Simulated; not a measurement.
Family: sandwiches with metal-metal bonds or inorganic rings. All species are isolated molecules in the gas phase. Each species was relaxed from one start; no search for lower structures was made at this level. Multiplicities of some members were assumed. In the def2 sets, heavy atoms carry core potentials.

Level of theory: B3LYP-D3(BJ)/def2-SVPD // PBE-D3(BJ)/def2-SVP run with an electronic-structure code. B3LYP has the VWN-RPA correlation part, as in Gaussian. A negative electron affinity means that the anion is unbound at this level: the extra electron is held only by the finite basis, so the value is specific to def2-SVPD and would move towards zero with more diffuse functions. The small positive values are also sensitive to the basis, since the highest occupied level of those anions lies above zero.

```json
[
 {"species": "Zn2Cp2", "vertical electron affinity (Delta-SCF) (eV)": "-1.04", "HOMO–LUMO gap (eV)": "6.12"},
 {"species": "diberyllocene Be2Cp2", "vertical electron affinity (Delta-SCF) (eV)": "[?]", "HOMO–LUMO gap (eV)": "5.56"},
 {"species": "Mg2Cp2", "vertical electron affinity (Delta-SCF) (eV)": "-0.33", "HOMO–LUMO gap (eV)": "4.90"},
 {"species": "Cd2Cp2", "vertical electron affinity (Delta-SCF) (eV)": "[?]", "HOMO–LUMO gap (eV)": "4.50"},
 {"species": "Fe(P5)2", "vertical electron affinity (Delta-SCF) (eV)": "–", "HOMO–LUMO gap (eV)": "3.05"},
 {"species": "Y2B8 inverse sandwich", "vertical electron affinity (Delta-SCF) (eV)": "–", "HOMO–LUMO gap (eV)": "–"},
 {"species": "dilithium stannole Li2[C4H4Sn]", "vertical electron affinity (Delta-SCF) (eV)": "0.06", "HOMO–LUMO gap (eV)": "[?]"},
 {"species": "dilithium silole Li2[C4H4Si]", "vertical electron affinity (Delta-SCF) (eV)": "0.08", "HOMO–LUMO gap (eV)": "4.26"},
 {"species": "decamethylcobaltocene", "vertical electron affinity (Delta-SCF) (eV)": "–", "HOMO–LUMO gap (eV)": "–"}
]
```

Problem. Some entries are withheld; supply them.

Solution. 
- diberyllocene Be2Cp2, vertical electron affinity (Delta-SCF) (eV): -1.03
- Cd2Cp2, vertical electron affinity (Delta-SCF) (eV): 0.12
- dilithium stannole Li2[C4H4Sn], HOMO–LUMO gap (eV): 3.77
